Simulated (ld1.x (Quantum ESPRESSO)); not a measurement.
# Transferability test, PAW potential for plutonium

Pu (Z = 94), PAW, made with ld1.x (Quantum ESPRESSO) 7.5 (BLYP, scalar-relativistic). Core [Xe] 4f14 5d10, reference 5f6 6s2 6p6 6d0 7s1.75 7p0.25. Waves: 6s (bound): rcut 2.00, rcutus 2.50 bohr; 7s (bound): rcut 2.00, rcutus 2.50 bohr; 6p (bound): rcut 2.45, rcutus 3.05 bohr; 7p (bound): rcut 2.45, rcutus 3.05 bohr; 6d (bound, empty): rcut 2.85, rcutus 3.65 bohr; 6d channel at 0.7 Ry: rcut 2.85, rcutus 3.65 bohr; 5f (bound): rcut 1.30, rcutus 1.65 bohr; 5f channel at 0.3 Ry: rcut 1.30, rcutus 1.65 bohr. Local part: all-electron potential smoothed inside 1.95 bohr (lloc = -2). Core correction: Bessel-smoothed model core inside 1.25 bohr. Augmentation charge: BESSEL, radius 1.45 bohr.

Energies are relative to the spin-unpolarised reference configuration 5f6 6s2 6p6 6d0 7s1.75 7p0.25; without spin polarisation the order of configurations can differ from experiment. Not all tests gave a result: test run stopped at test 6 of 7 (negative rho), 1 before it not solved. Left out of the table: 5f5 6s2 6p6 6d1 7s1 7p0 (solver errors, printed error -1632 eV). The frozen-core shift is the all-electron ΔE with the core orbitals held at their reference shape minus the fully relaxed ΔE.

Its overlap operator is not positive definite in a basis up to 400 Ry (lowest eigenvalue p -0.05, d -0.34), so the file is unfit for use: the generalised eigenproblem breaks down once the basis is large enough, and its test numbers describe a broken file.

| valence configuration | charge | ΔE all-electron (eV) | error AE − PS (meV) | frozen-core shift (meV) |
| --- | --- | --- | --- | --- |
| 5f6 6s2 6p6 6d0 7s2 7p0 | 0 | -0.730 | +2.0 | -0.8 |
| 5f6 6s2 6p6 6d0 7s1 7p0 | +1 | 5.565 | -3.7 | +5.5 |
| 5f6 6s2 6p6 6d0 7s0 7p0 | +2 | 17.398 | -13 | +14 |
| 5f6 6s2 6p6 6d1 7s0 7p0 | +1 | 7.856 | +9.4 | +7.1 |

Levels in the configuration 5f6 6s2 6p6 6d0 7s0 7p0:

```json
{"level": "5f", "all-electron (eV)": "-15.064", "pseudo (eV)": "-15.087"}
{"level": "6s", "all-electron (eV)": "-62.288", "pseudo (eV)": "-62.308"}
{"level": "6p", "all-electron (eV)": "-35.578", "pseudo (eV)": "-35.597"}
```

A variational frozen-core shift is positive and of second order in the change. This column holds negative values, so the frozen-core run of ld1.x carries numerical noise or an error of first order here, and the column gives no more than the rough size of the effect.

The ghost test of this file was not conclusive.

Time and hardware: the calculation behind this took 6.7 s of wall time on one thread (processor not recorded).
